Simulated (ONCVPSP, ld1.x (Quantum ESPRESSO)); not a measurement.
Hardness and transferability of assorted potentials

Generated with ld1.x 7.5 (TM, RRKJ, ultrasoft, PAW), atompaw 4.2 or ONCVPSP 4.0.1. The cutoff is in Ry: for ld1.x and atompaw files where the sum of valence levels is converged to 10 mRy in a Bessel basis, for ONCV files where the hardest occupied wave has 1 mHa per electron of residual kinetic energy. The error is the largest all-electron minus pseudo excitation energy over each file’s own test configurations (ionisations up to +4, promotions, holes and added fractions of an electron), all of which were solved. The labels leave out finer settings (local radius, basis sizes, second energies), which also bear on the numbers. Spin-polarised tests are not counted. The rows are a selection from randomly drawn settings: files with unsolved tests, undetermined cutoffs or missed reference levels are left out.

A true bound ghost makes a file unfit for plane-wave use even where its test errors are small: the radial tests pick states by their node count and pass the ghost by.

| element | potential | cutoff (Ry) | largest error (meV) | bound ghosts |
| --- | --- | --- | --- | --- |
| Al | TM, PBE, non-relativistic, rc 2.20/2.35/2.55 (spd), local d, core correction yes, reference 3s2 3p1 | 10 | +15 | none |
| Ge | TM semilocal, PBEsol, non-relativistic, rc 1.55/2.05/2.10 (spd), local s, core correction yes, reference 4s2 4p2 | 30 | -243 | none |
| Se | ONCV, LDA (Perdew-Zunger), fully relativistic, rc 1.50/1.60/0.65 (spd), local smoothed, core correction yes, reference 3d10 4s1.75 4p4.25, qcut 3.8/4.7/34.9, projectors 2/2/2 | 761 | -604 | s, p3/2, p1/2 |
| Tm | ONCV, LDA (Perdew-Zunger), fully relativistic, rc 2.50/1.92/3.36 (spd), local smoothed, core correction no, reference 5s2 5p6 5d1 6s1, qcut 6.8/6.7/6.3, projectors 3/2/1 | 26 | -542 | none |
| Po | RRKJ, PBEsol, scalar-relativistic, rc 1.75/1.85/1.20 (spd), local d, core correction no, reference 5d10 6s2 6p3.5 | 100 | -299 | s, p |

Question: Fill in the row for Ge: TM, PBE, scalar-relativistic, rc 1.25/1.55 (sp), local s, core correction yes, reference 4s2 4p1.

Answer: cutoff 50 Ry, largest error -193 meV, bound ghosts: p.

Question: Fill in the row for Ge: TM semilocal, PBE, scalar-relativistic, rc 1.65/2.05/0.95 (spd), local s, core correction no, reference 3d10 4s2 4p1.

Answer: cutoff 260 Ry, largest error -503 meV, bound ghosts: none.

Question: Fill in the row for Ba: PAW, PBE, scalar-relativistic, rc 2.40/3.05/3.90 (spd), local smoothed, core correction yes, reference 5s2 5p6 5d0 6s0 6p0.

Answer: cutoff 10 Ry, largest error -40 meV, bound ghosts: none.

Timing: 8 timed runs behind this took 0.62 to 8 s of wall time each (median 2.8 s), on one thread (processor not recorded).
